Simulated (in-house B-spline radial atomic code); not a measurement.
Fr. Computed with a B-spline radial atomic code. Model: non-relativistic spherical atom: semilocal Troullier-Martins pseudo-atom, one channel per l, against all electrons, high spin, G0W0 and RPA with empty states to l = 8, local potential for every l without a channel, a model core (radius 0 = none) keeps its share of the functional.

The core holds an angular momentum without a channel of its own, so the local potential lets valence electrons into it.

Without relativity these are model numbers for so heavy an element.

What the tables leave out is listed at the end.

The pseudopotential gives back the lowest level of each angular momentum of its own functional in the configuration it was made in; a second state of the same l is only approximately right. Exact exchange, RPA and GW see the smooth pseudo-orbitals and miss the exchange with the core, for which the functional's share stands in. The column with an uncorrelated core keeps all orbitals and exact exchange, and so separates missing core correlation from pseudisation. Only the three outermost levels and the lowest empty one were computed. RPA here is direct RPA, with no exchange kernel, and its energies carry an (l + 1/2)⁻⁴ tail. A hybrid on a potential with a model core restores only its own semilocal share of the core's exchange.

Command:
```bash
python run_psgw.py task.json out
```
Settings (lengths in bohr, energies in hartree):
```
Z                      87
electrons              87
configuration          [Rn] 7s1
generated_in           [Rn] 7s1
functional             lda,vwn
core_shells            13
radius_factor          1.3
core_correction        False
ion_configuration      [Xe] 4f14 5d10 6s2 6p6
```

Cost of the run: 120 s on 1 thread of Arm Neoverse N1, on a shared host.

Given: made with LDA VWN5; model core radius 0 bohr; local radius 2.471 bohr; mean-field start LDA VWN5.

Valence shells of the generating configuration: 6s, 6p, 7s.

Channel: s 2.307, p 2.602, d 3.4 (radii in bohr).

Computed: largest level miss in the spin-unpolarised generating configuration 0.042 eV; valence RPA correlation energy all-electron orbitals -0.36553 hartree; all-electron RPA polarisability, core included 265.82 bohr³; pseudo-atom RPA polarisability 255.5 bohr³; ionisation by mean-field all-electron 3.8039 eV; ionisation by RPA all-electron 4.0312 eV; ionisation by RPA pseudo minus all 0.066 eV.

| level | occupied | mean-field all-electron (eV) | mean-field pseudo minus all (eV) | G0W0 all-electron (eV) | G0W0 uncorrelated core minus all (eV) | G0W0 pseudo minus all (eV) | exchange self-energy all-electron (eV) | exchange self-energy pseudo (eV) |
| --- | --- | --- | --- | --- | --- | --- | --- | --- |
| 7s up | 1 | -2.2225 | -0.044 | -3.8094 | 0.045 | -0.07 | -5.1202 | -4.7661 |
| 7s down (empty) | 0 | -1.8137 | -0.042 | -0.7742 | 0.039 | -0.025 | -0.93023 | -0.53943 |

(1) What is the valence RPA correlation energy pseudo?

(2) What is the ionisation by mean-field pseudo minus all?

Given: mean-field start PBE0.

Computed: valence RPA correlation energy all-electron orbitals -0.33311 hartree; valence RPA correlation energy pseudo -0.36237 hartree; all-electron RPA polarisability, core included 243 bohr³; pseudo-atom RPA polarisability 232.65 bohr³; ionisation by RPA all-electron 3.8962 eV; ionisation by RPA pseudo minus all 0.067 eV.

| level | occupied | mean-field all-electron (eV) | mean-field pseudo minus all (eV) | G0W0 all-electron (eV) | G0W0 uncorrelated core minus all (eV) | G0W0 pseudo minus all (eV) | exchange self-energy all-electron (eV) | exchange self-energy pseudo (eV) |
| --- | --- | --- | --- | --- | --- | --- | --- | --- |
| 7s up | 1 | -2.4733 | -0.048 | -3.8426 | 0.046 | -0.054 | -4.8108 | -4.5318 |
| 7s down (empty) | 0 | -1.0004 | -0.032 | -0.47448 | 0.046 | -0.008 | -0.87719 | -0.5088 |

(3) What is the ionisation by mean-field all-electron?

(4) What is the ionisation by mean-field pseudo minus all?

Given: mean-field start Hartree-Fock.

Computed: valence RPA correlation energy all-electron orbitals -0.26604 hartree; valence RPA correlation energy pseudo -0.29281 hartree; ionisation by mean-field all-electron 3.2022 eV; ionisation by mean-field pseudo minus all 0.07 eV; ionisation by RPA all-electron 3.6726 eV; ionisation by RPA pseudo minus all 0.065 eV.

```csv
level,occupied,mean-field all-electron (eV),mean-field pseudo minus all (eV),G0W0 all-electron (eV),G0W0 uncorrelated core minus all (eV),G0W0 pseudo minus all (eV),exchange self-energy all-electron (eV),exchange self-energy pseudo (eV)
7s up,1,-3.2157,-0.071,-3.7611,0.038,-0.053,-4.334,-4.1626
6p down,1,-17.082,-0.069,-17.525,0.333,0.186,-19.388,-15.8
6p up,1,-17.117,-0.076,-17.552,0.327,0.175,-19.34,-15.788
```

(5) What is the pseudo-atom RPA polarisability?

(6) What is the all-electron RPA polarisability, core included?

Answers

(1) -0.3953 hartree.

(2) 0.07 eV.

(3) 3.5995 eV.

(4) 0.07 eV.

(5) 180.8 bohr³.

(6) 190.17 bohr³.

Among the listed levels the largest G0W0 shift of the pseudo-atom is +0.19 eV, for 6p down on the Hartree-Fock start, while leaving the core uncorrelated moves that level by +0.33 eV. The rest, -0.15 eV, comes from pseudisation and the lost core exchange. Not in the tables (levels of low weight, unsolved or above zero; the highest and the empty levels are kept at any weight): on LDA the G0W0 levels 6p down (pseudo minus all -0.03 eV, weights 0.14 and 0.14), 6p up (pseudo minus all +0.75 eV, weights -0.00 and -0.51); on PBE0 the G0W0 levels 6p down (pseudo minus all +0.56 eV, weights 0.44 and 0.05), 6p up (pseudo minus all -0.05 eV, weights 0.45 and 0.41).
